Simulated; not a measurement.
One start relaxed at several levels (unnamed code in def2-TZVP; correlated levels with the program's default frozen cores; PBE unrestricted, r2SCAN unrestricted, B3LYP (VWN5) unrestricted, PBE0 unrestricted, CCSD(T) unrestricted): [BO]+, multiplicity 1.

```xyz
2

B      0.0241    -0.0325    -0.5777
O     -0.0241     0.0325     0.5777
```
Charge +1, spin multiplicity 1.

CCSD(T) started from a stationary point reached with PBE0/def2-TZVP. Bonds are judged by distance (1.2 times the sum of covalent radii, 1.32 for bridging hydrogen, 1.5 where pieces are held stiffly; atoms across a flat four-ring of two O, N, S or halogen bridges, and doubly bridged s-block atoms, are not joined).

The multiplicity alone is fixed; the levels may sit in different spatial states.

```tsv
level	first stationary point	lowering from it (kcal/mol)	final structure	point group	B–O bonds (Å)	lowest mode (cm⁻¹)	rough cost (core-s, shared machine)
PBE	minimum	0.0	same bonds	C∞v	1.206	1740	20
r2SCAN	minimum	0.0	same bonds	C∞v	1.200	1744	30
B3LYP (VWN5)	minimum	0.0	same bonds	C∞v	1.189	1951	20
PBE0	minimum	0.0	same bonds	C∞v	1.185	1983	20
CCSD(T)	minimum	0.0	same bonds	C∞v	[?]	[?]	200 (from a pre-relaxed start)
```

Q: Estimate the withheld CCSD(T) entries.

A: 
- CCSD(T), B–O bonds (Å): 1.314
- CCSD(T), lowest mode (cm⁻¹): 1476

PBE, r2SCAN, B3LYP (VWN5), PBE0: No other multiplicity that converged ends lower.
PBE: At the end point <S²> = 0.02.
r2SCAN: <S²> is 0.14 against 0.00 for a pure state.
B3LYP (VWN5), PBE0: At the end point <S²> = 0.00.
CCSD(T): At this level the state lies 2.76 kcal/mol above the end found at multiplicity 3.
CCSD(T): With <S²> = 1.02 for the reference, this M_S = 0 solution mixes singlet and triplet and is not a pure singlet.
